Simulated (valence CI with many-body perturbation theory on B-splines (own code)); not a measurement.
# Fm LXII: what each term of the Hamiltonian does

Calculated by relativistic CI+MBPT: three valence electrons over a frozen Dirac-Fock core [Kr], a basis of 9 s, 9 p, 10 d, 8 f, 5 g, 3 h, 1 i functions for each j, with the one-electron correlation potential Σ1 (screened to all orders), the two-electron term Σ2, the three-electron term Σ3, Breit, model QED; selected single and double excitations, second order for the rest (own B-spline code, finite nucleus).

The last digits are not significant, and no measured levels were compared; by estimate large intervals hold to a few tenths of a per cent, small ones and those within an open d or f shell to about a per cent. The list stops below the first excitations out of the core. Only levels of the ground parity were solved; by the run's estimate the other parity begins above the list, which can be wrong where configurations are misplaced.

Each rung adds one term. CI alone is the Dirac-Coulomb CI over the frozen core; QED comes last and gives the full result, which names the levels. Energies are above (4d3/2^3) J=3/2 on the same rung, in cm⁻¹.

Levels are named by their leading jj configuration (3d3/2^4 stands for four electrons in 3d with j = 3/2), which in mixed levels can hold well under half, so a name can repeat and another be missing. Letters in brackets count levels of one name in rising energy.

```tsv
Level	CI alone
(4d3/2^2 4d5/2) J=5/2 [a]	694321
(4d3/2^2 4d5/2) J=3/2	719750
(4d3/2^2 4d5/2) J=9/2	750925
(4d3/2^2 4d5/2) J=7/2	751948
(4d3/2^2 4d5/2) J=1/2	748147
(4d3/2^2 4d5/2) J=5/2 [b]	867663
(4d3/2 4d5/2^2) J=7/2 [a]	1430770
(4d3/2 4d5/2^2) J=9/2	1460940
(4d3/2 4d5/2^2) J=3/2 [a]	1475410
(4d3/2 4d5/2^2) J=1/2	1491340
(4d3/2 4d5/2^2) J=5/2 [a]	1494220
(4d3/2 4d5/2^2) J=11/2	1510590
(4d3/2 4d5/2^2) J=7/2 [b]	1547340
(4d3/2 4d5/2^2) J=5/2 [b]	1547950
(4d3/2 4d5/2^2) J=3/2 [b]	1641950
```

(1) What do these energies become with core correlation, Breit and QED?

(2) How does the ionisation energy move along the ladder, and which term matters most?

Results:

(1) (4d3/2^2 4d5/2) J=5/2 [a] 687016 (-7305); (4d3/2^2 4d5/2) J=3/2 712807 (-6943); (4d3/2^2 4d5/2) J=9/2 736971 (-13954); (4d3/2^2 4d5/2) J=7/2 739701 (-12247); (4d3/2^2 4d5/2) J=1/2 740240 (-7906); (4d3/2^2 4d5/2) J=5/2 [b] 857069 (-10594); (4d3/2 4d5/2^2) J=7/2 [a] 1415580 (-15189); (4d3/2 4d5/2^2) J=9/2 1442240 (-18693); (4d3/2 4d5/2^2) J=3/2 [a] 1462160 (-13248); (4d3/2 4d5/2^2) J=1/2 1477340 (-13991); (4d3/2 4d5/2^2) J=5/2 [a] 1477870 (-16352); (4d3/2 4d5/2^2) J=11/2 1487370 (-23218); (4d3/2 4d5/2^2) J=7/2 [b] 1527100 (-20242); (4d3/2 4d5/2^2) J=5/2 [b] 1529550 (-18400); (4d3/2 4d5/2^2) J=3/2 [b] 1627400 (-14557).

(2) CI alone 4070.5, + Σ1 4073.7, + Σ2 4075.8, + Σ3 4075.7, + Breit 4071.6, + QED 4071.8 eV. The largest step is Breit, -4.1 eV. NIST lists 4070 ± 12 eV (theoretical).

Timing: the calculation behind this took 99 s of wall time on one thread of Arm Neoverse N1. The host was shared with other jobs, which can slow a run.
